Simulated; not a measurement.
The gradient vanishes at this geometry of GeH2.

```xyz
3

Ge     0.0000     0.0000    -0.7416
H      1.1265     0.0000     0.3708
H     -1.1265     0.0000     0.3708
```
Charge 0, spin multiplicity 1.

Is this stationary point a minimum or a saddle point for r2SCAN0/def2-TZVP, restricted? Give the evidence from the Hessian.

Minimum. Vibrational wavenumbers (cm⁻¹): 957, 1972, 1979.
